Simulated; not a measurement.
The numbers below are computed, except where a source is named.
All-electron atom: Ra XLIV in [Kr] 4d9 (the NIST ground configuration).

Code: a radial shooting solver on a logarithmic mesh with Libxc functionals. Model: scalar-relativistic Kohn-Sham, LDA (Slater exchange, VWN5 correlation), spin-polarised, spherical densities, finite nucleus; open shells are filled with parallel spins first (spin-orbit coupling, left out, can overturn this in heavy ions); Fermi nuclear charge, rms radius 5.7211 fm.

Energy parts (hartree):
total: -23784.7570
kinetic: 27635.9071
electron-nucleus: -56522.1890
Hartree: 5445.3473
exchange-correlation: -343.8225

Orbitals (lengths in bohr, moments of r in powers of bohr):
orbital  occ.  eigenvalue (hartree)  <1/r>       <r^4>
1s up       1             -3894.006  113.4   2.480e-07
1s down     1             -3894.004  113.4   2.480e-07
2s up       1             -773.5061  26.70  0.00003468
2s down     1             -773.4591  26.70  0.00003468
2p up       3             -663.4492  22.82  0.00003026
2p down     3             -663.4083  22.82  0.00003026
3s up       1             -244.1216  9.944    0.001191
3s down     1             -244.0904  9.944    0.001190
3p up       3             -213.0692  8.845    0.001359
3p down     3             -213.0359  8.846    0.001358
3d up       5             -184.5664  8.241    0.001027
3d down     5             -184.5237  8.241    0.001027
4s up       1             -105.4718  4.656     0.01910
4s down     1             -105.3751  4.656     0.01911
4p up       3             -94.36126  4.223     0.02361
4p down     3             -94.26674  4.222     0.02363
4d up       5             -83.18703  3.923     0.02513
4d down     4             -83.09193  3.922     0.02516

The highest occupied level is 4d down at -2261.0 eV. The spin density at the nucleus is -19.46 e/bohr^3 (1s -3.84, 2s -16.27, 3s -4.11, 4s 4.76).

Cost: the run behind this took 0.18 s on one thread (processor not recorded).
